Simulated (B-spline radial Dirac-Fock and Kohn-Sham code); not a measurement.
**How the binding energies of Hs⁸⁺ add up**

System: the Hs⁸⁺ ion, [Rn] 5f14 (predicted ground configuration); nuclear rms radius 5.9666 fm (A = 269).

The computed values come from a radial finite-basis atomic code: Dirac-Fock ΔSCF + Breit + QED. Electron correlation is not included. Energies are counted from the vacuum level.

All terms are in eV, carry their sign (relaxation lowers the binding energy) and add up to the binding energy; ⟨r⟩ is the mean radius of the orbital in the initial state.

```csv
subshell,−ε (Koopmans),relaxation,Gaunt,retardation,self-energy,vacuum polarisation,binding energy,⟨r⟩ (bohr)
K (1s),174589.1,-121.91,-949.98,92.11,-684.14,223.42,173148.6,0.011
L1 (2s),35157.1,-71.54,-128.05,10.79,-126.99,41.47,34882.7,0.043
L2 (2p1/2),34114.9,-79.07,-211.76,16.29,-24.20,8.98,33825.1,0.034
L3 (2p3/2),25276.4,-68.39,-119.25,31.36,-11.53,-1.10,25107.5,0.047
M1 (3s),9498.6,-40.85,-27.57,2.55,-29.55,9.97,9413.1,0.114
M2 (3p1/2),9010.4,-43.04,-44.29,2.62,-6.46,2.42,8921.7,0.106
M3 (3p3/2),6875.5,-37.20,-24.30,6.74,-3.34,-0.36,6817.0,0.128
M4 (3d3/2),6128.6,-41.64,-19.05,2.02,1.53,-0.40,6071.1,0.110
M5 (3d5/2),5749.4,-39.93,-13.55,2.19,0.65,-0.36,5698.4,0.116
N1 (4s),2781.1,-19.70,-7.06,0.66,-8.33,2.84,2749.6,0.245
N2 (4p1/2),2547.0,-20.13,-11.35,0.62,-1.68,0.68,2515.1,0.241
N3 (4p3/2),1942.0,-17.05,-5.56,1.74,-0.84,-0.13,1920.2,0.281
N4 (4d3/2),1578.7,-17.72,-3.60,0.31,0.48,-0.13,1558.0,0.273
N5 (4d5/2),1476.7,-16.90,-2.21,0.38,0.25,-0.12,1458.1,0.285
N6 (4f5/2),999.7,-18.43,-0.45,-0.12,0.49,-0.10,981.1,0.265
N7 (4f7/2),970.5,-17.99,0.20,-0.10,0.38,-0.10,952.9,0.270
O1 (5s),789.4,-7.73,-1.81,0.16,-2.35,0.80,778.5,0.491
O2 (5p1/2),685.8,-7.49,-2.85,0.13,-0.42,0.18,675.4,0.502
O3 (5p3/2),519.9,-5.70,-1.23,0.44,-0.18,-0.05,513.2,0.583
O4 (5d3/2),367.3,-5.07,-0.59,0.05,0.15,-0.04,361.8,0.625
O5 (5d5/2),342.7,-4.63,-0.27,0.06,0.09,-0.04,337.9,0.650
O6 (5f5/2),163.0,-3.32,0.14,-0.05,0.11,-0.02,159.8,0.776
O7 (5f7/2),158.3,-3.12,0.24,-0.04,0.09,-0.02,155.4,0.794
P1 (6s),224.1,-1.26,-0.40,0.03,-0.57,0.20,222.1,1.020
P2 (6p1/2),185.2,-1.15,-0.59,0.02,-0.09,0.04,183.4,1.084
P3 (6p3/2),148.9,-0.64,-0.22,0.09,-0.02,-0.01,148.1,1.277
```

For the deepest level, K (1s), the Breit terms make up -0.495 % of the binding energy, QED -0.266 % and orbital relaxation -0.070 %.

Spin-orbit splittings: 2p 8717.6 eV, 3p 2104.7 eV, 3d 372.7 eV, 4p 594.9 eV, 4d 99.91 eV, 4f 28.17 eV, 5p 162.2 eV, 5d 23.86 eV.

Going to the tabulated ground configuration of the next ion removes an electron from O7 (5f7/2), computed at 155.4 eV. NIST lists 159.9 ± 2.2 eV as the ionisation energy of this species (theoretical), +4.50 eV from the computed value.
